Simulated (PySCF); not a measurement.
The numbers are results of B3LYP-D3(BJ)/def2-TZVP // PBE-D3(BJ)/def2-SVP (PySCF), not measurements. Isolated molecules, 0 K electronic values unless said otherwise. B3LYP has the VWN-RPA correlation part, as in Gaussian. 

Reference species: [Ta(F)4(CH3)] (neutral, multiplicity 1).

```json
{
 "HOMO–LUMO gap": "6.72 eV",
 "LUMO": "-2.83 eV",
 "mean_distance_from_the_central_atom_to_its_bonded_neighbours": "1.939 Å",
 "coordination_number": "5"
}
```

Changed species: [Ta(CH3)5] (5 of 5 F replaced by CH3; the reference has 1 of 5 F replaced by CH3).

Task: Give the shifts of the HOMO–LUMO gap, LUMO, mean distance from the central atom to its bonded neighbours and coordination number.

Result: the HOMO–LUMO gap decreases by 1.52 eV, to 5.20 eV; the LUMO increases by 1.07 eV, to -1.76 eV; the mean distance from the central atom to its bonded neighbours goes up by 0.241 Å, to 2.180 Å; the coordination number stays essentially unchanged.
